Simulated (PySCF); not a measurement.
Positional isomers: benzothiophene ethynyl+boryl. Gas-phase values, no solvent. One relaxed conformer stands for each flexible species; it need not be the lowest. Strings in code marks are SMILES.

Level of theory: PBE0-D3(BJ)/def2-TZVP // PBE0-D3(BJ)/def2-SVP (PySCF). All candidates: neutral, multiplicity 1. Delta-SCF ions had no search for a lower state. Excitations are Tamm–Dancoff values on a coarser integration grid. The basis has no diffuse functions, so Rydberg states are missing or too high.

The vertical ionisation energy (Delta-SCF) comes out as 8.02 eV. The brightest of the four lowest singlets (TDA) is 4.86 eV and the LUMO is -2.13 eV.

Question: Which member has these values?
(A) `Bc1cc(C#C)cc2ccsc12`
(B) `Bc1cc2c(C#C)cccc2s1`
(C) `Bc1cc(C#C)cc2sccc12`
(D) `Bc1cc2ccsc2cc1C#C`

Answer: D, `Bc1cc2ccsc2cc1C#C`. The others give `Bc1cc(C#C)cc2ccsc12`: 8.14 eV, 4.90 eV, -2.34 eV; `Bc1cc(C#C)cc2sccc12`: 8.07 eV, 4.87 eV, -2.35 eV; `Bc1cc2c(C#C)cccc2s1`: 8.05 eV, 4.28 eV, -2.51 eV
